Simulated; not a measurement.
Relaxation of BClH4SSi (8 atoms, charge 0, multiplicity 1), to a largest force component of 0.02 eV/Å in at most 50 steps.

These are results of RKS CAM-B3LYP-D4/6-31G* in the program, not measurements.

```xyz
8
Properties=species:S:1:pos:R:3:forces:R:3
Si -0.062 1.058 -0.101 0.51 12.86 -2.28
B 0.012 -0.885 -0.506 0.76 -6.87 1.83
S 0.157 -2.137 0.774 -0.13 2.06 -0.96
Cl -0.048 -1.471 -2.127 -0.18 1.14 -1.50
H -0.494 1.874 -1.234 -0.27 -0.41 -0.58
H -0.973 1.333 1.021 -0.21 0.05 0.15
H 1.247 1.559 0.338 0.28 -0.21 -0.07
H -0.099 -0.078 0.334 -0.77 -8.62 3.41
```

Problem. Where does it end, and by what steps?

Solution. The run ended unconverged. The force dipped under the threshold on the way, but the program's further checks kept it going. After 49 steps the energy has fallen by 4.563 eV; H8 moved furthest, 1.60 Å. The start is strongly strained (largest force component 13 eV/Å), so its close contacts needn't be bonds. Parted: Si1–B2 (1.99 → 3.86 Å), B2–H8 (1.17 → 3.32 Å).

```csv
step,energy less start (eV),largest force component (eV/Å),accepted
0,0.0000,12.863,yes
2,-3.0485,1.581,yes
4,-3.6646,1.504,yes
6,-4.2090,0.809,yes
8,-4.4580,1.445,yes
10,-4.5334,0.232,yes
12,-4.5353,0.233,no
14,-4.5382,0.052,yes
16,-4.5402,0.092,yes
18,-4.5443,0.125,yes
20,-4.5475,0.066,yes
22,-4.5490,0.034,yes
24,-4.5497,0.054,yes
26,-4.5506,0.089,yes
28,-4.5515,0.029,yes
30,-4.5517,0.072,yes
32,-4.5518,0.108,no
34,-4.5524,0.069,yes
36,-4.5532,0.003,yes
38,-4.5483,0.332,no
40,-4.5549,0.051,yes
42,-4.5559,0.052,yes
44,-4.5572,0.128,yes
46,-4.5601,0.058,yes
48,-4.5626,0.079,yes
49,-4.5634,0.022,yes
```

```xyz
8
Properties=species:S:1:pos:R:3
Si -0.335 1.559 0.027
B 0.472 -2.182 -0.512
S 0.553 -2.358 1.082
Cl 0.388 -1.999 -2.183
H -0.637 2.869 -0.599
H -0.325 1.700 1.501
H 0.992 1.089 -0.440
H -1.370 0.576 -0.375
```

Time of the run: 90 s on 2 threads of AMD EPYC 7R13 Processor (Zen 3) (shared host), peak memory 0.21 GiB.
